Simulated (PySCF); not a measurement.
**[Dy(CO3)]+ at several levels of theory**

Computed with PySCF 2.14.0 (density fitting, no spin-orbit coupling) at the geometry relaxed with PBE0:

```xyz
5
[Dy(CO3)]+ (singlet in the valence; each metal's 4f electrons, 9 of them, lie in its core potential, out of spins and levels)
Dy    0.0000    0.0000   -0.3984
O     1.0996    0.0000    1.2778
O    -1.0996    0.0000    1.2778
C     0.0000    0.0000    2.1127
O     0.0000    0.0000    3.2856
```

```tsv
level	basis	state	HOMO (eV)	gap (eV)	charge on Dy1 (e)	population of f-type functions on Dy1 (polarisation alone where 4f lies in the core)	dipole about the centre of mass (D)	largest force component (eV/Å)
PBE0	Dy lcecp-1-SVP with ECP55, O def2-SVP, C def2-SVP	singlet	-12.57	4.27	1.47	0.07	10.49	0.01
HF	the same	singlet	-16.50	10.39	1.80	0.08	12.82	2.22
PBE0	Dy lcecp-1-TZVP with ECP55, O def2-TZVP, C def2-TZVP	singlet	-12.52	4.29	1.71	0.07	10.69	0.42
```

In the lcecp rows the 4f levels are missing from HOMO and gap, and the state counts the valence alone.

Charges are Mulliken's, which hang on the basis. The relaxation used the grid (50, 194), these runs (75, 302) or, all-electron (x2c bases, spin-free X2C Hamiltonian), (99, 590).

(1) A further run in the first row's basis gives HOMO (eV) -10.86, gap (eV) 1.77, charge on Dy1 (e) 1.32, population of f-type functions on Dy1 (polarisation alone where 4f lies in the core) 0.07, dipole about the centre of mass (D) 9.41, largest force component (eV/Å) 1.69. Which level was it?
A. BLYP
B. TPSSh
C. B3LYP

An lcecp potential fixes the number of 4f electrons, so in runs with it no electron can move into or out of that shell.

## Answers

(1) A. The others give HOMO -11.65 eV (TPSSh); -12.28 eV (B3LYP).

Cost: 6 timed runs behind this (inputs of 5 atoms) took 2.1 to 11 s of wall time each (median 4.6 s), on 2 threads of Arm Neoverse V1. The hosts were shared with other jobs, which can slow a run.
